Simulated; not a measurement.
Reactions of F$_{2}$H$_{4}$O$_{2}$Si$_{2}$ (`O[SiH2][Si](O)(F)F`).

Program: an electronic-structure code. Geometries: PBE0-D4/def2-TZVP. ΔE: electronic, gas phase. CCSD(T)/CBS is the MP2 limit (def2-TZVPP, def2-QZVPP) plus CCSD(T) − MP2 in def2-TZVPP, frozen cores. This one scheme is used for every species. Functionals use def2-TZVPP. Open shells (•) are unrestricted, without spin–orbit coupling. Elements past krypton have def2 core potentials. For Te outer-core shells are correlated without core-valence functions, which leaves a few kJ/mol of doubt a bond. Each species was taken in one conformer, which may not be the lowest.

```
                                                                   reaction  CCSD(T)/CBS(def2) (kJ/mol)
                      `O[SiH2][Si](O)(F)F` + NH₃ → `N[Si](O)(F)F` + silanol                           ?
                         `O[SiH2][Si](O)(F)F` + H₂ → silanol + `O[SiH](F)F`                           ?
               `O[SiH2][Si](O)(F)F` + `[CH3]`• → `O[SiH][Si](O)(F)F`• + CH₄                         -75
                           `O[SiH2][Si](O)(F)F` → `O[Si](F)F`• + `O[SiH2]`•                         354
                           `O[SiH2][Si](O)(F)F` → `O[Si](O)(F)F` + `[SiH2]`                           ?
`O[SiH2][Si](O)(F)F` + dimethyl telluride → `C[Te][SiH2]O` + `C[Si](O)(F)F`                        -127
                       `O[SiH2][Si](O)(F)F` + H₂ → `O[SiH2][SiH](O)F` + H–F                         140
 `O[SiH2][Si](O)(F)F` + `CO[SiH](O)O` → `CO[SiH](O)O[SiH2]O` + `O[SiH](F)F`                        -157
    `O[SiH2][Si](O)(F)F` + `O[SiH](O)O` → `O[SiH](O)O[Si](O)(F)F` + silanol                        -157
       `O[SiH2][Si](O)(F)F` + `C[SiH2]N` → `C[SiH2]N[SiH2]O` + `O[SiH](F)F`                        -102
```

Fill in the missing values. (An estimate is asked.)

The calculation gave: `O[SiH2][Si](O)(F)F` + NH₃ → `N[Si](O)(F)F` + silanol: -90.5 kJ/mol; `O[SiH2][Si](O)(F)F` + H₂ → silanol + `O[SiH](F)F`: -39.2 kJ/mol; `O[SiH2][Si](O)(F)F` → `O[Si](O)(F)F` + `[SiH2]`: +187.7 kJ/mol.

Largest T1 diagnostic: 0.015, for `O[SiH2]`•.

Wall-clock times of runs on species here (2 to 15 atoms): PBE0-D4/def2-TZVPP single point (24 runs), 0.05 to 9 s each on 2 to 4 threads, plus one NVIDIA H100 GPU for 3 of the runs; MP2/def2-QZVPP single point (17 runs), 4.3 to 34 s each on 2 to 4 threads, plus one NVIDIA H100 GPU for 4 of the runs; PBE0-D4/def2-TZVP relaxation (24 runs), 0.15 s to 3.3 min each on 2 to 4 threads, plus one NVIDIA H100 GPU for 4 of the runs; PBE0-D4/def2-TZVP vibrational analysis (18 runs), 0.15 s to 3.5 min each on 2 to 4 threads. They ran on various AMD EPYC and Arm Neoverse processors (where recorded). Some hosts and some GPUs were shared, so the times are rough. The program was a development build.
